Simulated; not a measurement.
Cost and result for the atomization energy of `C=N[SiH](O)[GaH2]` (11 atoms, 10 bonds).

```xyz
11

C     1.612    0.218   -1.312
N     0.441    0.674   -1.282
Si   -0.860    0.156   -0.238
O    -1.583    1.513    0.363
Ga   -0.261   -1.119    1.741
H     2.345    0.619   -2.023
H     1.984   -0.583   -0.654
H    -1.774   -0.583   -1.160
H    -1.780    2.206   -0.271
H     1.235   -1.494    2.075
H    -1.357   -1.606    2.760
```

Total charge 0; spin multiplicity 1. Correlated methods include outer-core shells of Ga, which these sets cover unevenly. Scalar relativity is left out up to krypton. The geometry is a stationary point of PBE0-D4/def2-TZVP. It is one conformer, not always the lowest. Program: an electronic-structure code. Hardware: A = 2 threads of an AMD EPYC 7R13 on a shared host; B = 2 threads of an AMD EPYC 7R13 on a shared host and a share of an NVIDIA H100 80 GB. Times are those of one run each, without the atoms' runs, and a repeat can differ threefold. Electronic energies, without spin–orbit coupling; frozen cores. CCSD(T)/CBS adds CCSD(T) − MP2 in def2-TZVPP to the MP2 limit, and its time is that of the two runs behind it. T1 = 0.014. With those shells the extrapolation isn't a true limit. B3LYP takes the VWN-RPA correlation (the form of Gaussian; ORCA's B3LYP/G). HSE06 is the plane-wave form, built on full-range PBE exchange.

CCSD(T)/CBS is a level of theory with its own doubt, some kJ/mol a heavy atom from the limit and from the frozen cores, so smaller differences don't rank the functionals.

```json
{"level": "revPBE-D4/def2-TZVPP [A]", "functions": "267", "wall time": "3.9 s"}
{"level": "BLYP-D4/def2-TZVPP [A]", "functions": "267", "wall time": "4 s"}
{"level": "CCSD(T)/def2-SVP [B]", "functions": "122", "wall time": "4.8 s"}
{"level": "BHLYP-D4/def2-TZVPP [A]", "functions": "267", "wall time": "7.5 s"}
{"level": "HSE06-D4/def2-TZVPP [A]", "functions": "267", "wall time": "8 s"}
{"level": "MP2/def2-QZVPP [B]", "functions": "510", "wall time": "8 s"}
{"level": "CAM-B3LYP-D4/def2-TZVPP [A]", "functions": "267", "wall time": "8.5 s"}
{"level": "B3LYP-D4/def2-TZVPP (with forces) [A]", "functions": "267", "wall time": "11 s"}
{"level": "CCSD(T)/def2-TZVPP [B]", "functions": "267", "wall time": "12 s"}
{"level": "PBE-QIDH/def2-TZVPP [A]", "functions": "267", "wall time": "13 s"}
{"level": "B97M-V/def2-TZVPP [A]", "functions": "267", "wall time": "16 s"}
{"level": "ωB97X-V/def2-TZVPP [A]", "functions": "267", "wall time": "16 s"}
{"level": "CCSD(T)/CBS(def2)", "functions": "–", "wall time": "20 s"}
```

Q: What atomization energy does each give, and how far from CCSD(T)/CBS? (Estimate.)

A: the program gave:
| level | atomization (kJ/mol) | difference from CCSD(T)/CBS | per bond |
| --- | --- | --- | --- |
| revPBE-D4/def2-TZVPP [A] | 3664.1 | -48.4 | -4.8 |
| BLYP-D4/def2-TZVPP [A] | 3701.6 | -10.9 | -1.1 |
| CCSD(T)/def2-SVP [B] | 3430.0 | -282.5 | -28.3 |
| BHLYP-D4/def2-TZVPP [A] | 3583.2 | -129.3 | -12.9 |
| HSE06-D4/def2-TZVPP [A] | 3682.4 | -30.1 | -3.0 |
| MP2/def2-QZVPP [B] | 3723.2 | 10.7 | 1.1 |
| CAM-B3LYP-D4/def2-TZVPP [A] | 3719.7 | 7.2 | 0.7 |
| B3LYP-D4/def2-TZVPP (with forces) [A] | 3699.1 | -13.4 | -1.3 |
| CCSD(T)/def2-TZVPP [B] | 3608.1 | -104.4 | -10.4 |
| PBE-QIDH/def2-TZVPP [A] | 3657.0 | -55.5 | -5.6 |
| B97M-V/def2-TZVPP [A] | 3719.7 | 7.2 | 0.7 |
| ωB97X-V/def2-TZVPP [A] | 3725.1 | 12.6 | 1.3 |
| CCSD(T)/CBS(def2) | 3712.5 | 0.0 | 0.0 |

In def2-TZVPP, CCSD(T) changes the Hartree–Fock value by +1025.5 kJ/mol (the triples alone add +61.0 kJ/mol) and MP2 changes it by +1077.8 kJ/mol; breaking electron pairs costs correlation energy, which Hartree–Fock lacks. From BLYP to BHLYP (50 % exact exchange), in def2-TZVPP and without D4, the atomization energy moves by −97.8 kJ/mol: exact exchange takes away binding that semilocal exchange gives to molecules. The D4 term adds +41.4 kJ/mol with B3LYP and +21.9 kJ/mol with PBE0; it sums over pairs of atoms, weighted by their polarisabilities, and B3LYP, whose exchange is more repulsive, gets the larger term.
